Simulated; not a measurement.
Harmonic frequencies (cm⁻¹) at PBE0-D4/def2-TZVP from the program: 98, 172, 253, 288, 330, 342, 389, 481, 620, 744, 799, 813, 898, 920, 947, 2247, 3670, 3908.

Each molecule was computed in one conformer, which needn't be the lowest.

Q: Which molecule is it?
A. `NC(N)O`
B. `[F][Al]1[SiH2][PH]1`
C. `[CH2]1[NH][SnH2]1`
D. `O[SiH]1[NH][Zn][S]1`

A: D.

Wall times of runs on species here: PBE0-D4/def2-TZVP vibrational analysis (4 runs), 78 s to 2.5 min each. They ran on 2 to 4 threads of various AMD EPYC and Arm Neoverse processors. Shared hosts; development build.
